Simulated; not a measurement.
Input (wB97X/def2-TZVPD):

Input:
```yaml
crystal:
  periodic: [false, false, false]
  atoms:
    - {symbol: K, position_ang: [-0.00000000, -0.00000000, -1.34814124]}
    - {symbol: Cl, position_ang: [0.00000000, 0.00000000, 1.50674609]}
basis:
  gaussian:
    orbitals: def2-TZVPD
hamiltonian:
  xc: {name: wB97X}
```

Output:

```
WARN dft: RAYON_NUM_THREADS=1 ignored (pool sized by the plan → 1); use --threads N
Functional definition: wB97X
integrals: 0.04 GiB planned
639 factors; their error is unknown
integrals: 0.07 GiB planned
173 factors; integrals over basis functions are off by at most 4.9e-5 eV
mean field: 0.29 GiB planned
mean field evaluation 1: about -28848.4174 eV, gradient 2.2e1 eV
mean field evaluation 2: about -28849.3754 eV, gradient 1.8e1 eV
mean field evaluation 4: about -28849.9222 eV, gradient 2.8e-1 eV
mean field evaluation 8: about -28849.9894 eV, gradient 3.3e-2 eV
mean field -28849.98936498 eV, -1060.2175539379 hartree, gradient 7.0e-5 eV, S^2 0.000000; 0 other end points of the search recorded, 0 dependent functions left out
reference -28849.98932452 eV, -1060.2175524510 hartree; 18, 18 occupied and 64, 64 virtual orbitals, 639 factors
Total energy: -28849.98932452 eV, -1060.2175524510 hartree
```
